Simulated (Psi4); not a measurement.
C₃H₇Si, doublet, at a GFN2-xTB geometry. Base run: BLYP/aug-cc-pVDZ (Psi4).

Psi4 was given this input:
```
memory 2 GB

molecule mol {
0 2
  C     0.071661   -1.073899    0.751073
  C     1.216477   -0.219116    0.177526
  Si   -0.071602    0.973631   -0.595019
  C    -1.142551   -0.503884   -0.004563
  H    -0.031712   -0.902883    1.822844
  H     0.213093   -2.143378    0.591315
  H     1.825836   -0.774784   -0.532423
  H     1.886389    0.189321    0.932373
  H    -0.279824    2.236539    0.127518
  H    -1.996321   -0.279377    0.632673
  H    -1.488544   -1.174876   -0.788255
}

set basis aug-cc-pvdz
set reference uks

energy('blyp')
print_variables()
```

The base run was repeated with changes; each row names its change, and settings that it needs were set with it.

```csv
change,ΔE vs base (mEh),basis functions,orbitals kept,dipole (D),SCF cycles
base,0.000,159,159,0.75,10
s_tolerance = 1e-6 (with s_orthogonalization canonical),0.000,159,159,0.75,10
s_tolerance = 1e-3 (with s_orthogonalization canonical),5.022,159,146,0.77,10
s_orthogonalization = symmetric,0.000,159,159,0.75,10
s_tolerance = 1e-5 (with s_orthogonalization canonical),0.000,159,159,0.75,10
s_orthogonalization = partialcholesky,0.000,159,159,0.75,10
s_tolerance = 1e-2 (with s_orthogonalization canonical),15.429,159,133,0.77,10
s_tolerance = 1e-4 (with s_orthogonalization canonical),0.146,159,158,0.75,10
puream = off,-4.059,167,167,0.76,10
```

Open shells are given as the SCF converged; they aren't shown to be the lowest states, and a large step between rows can be another state.
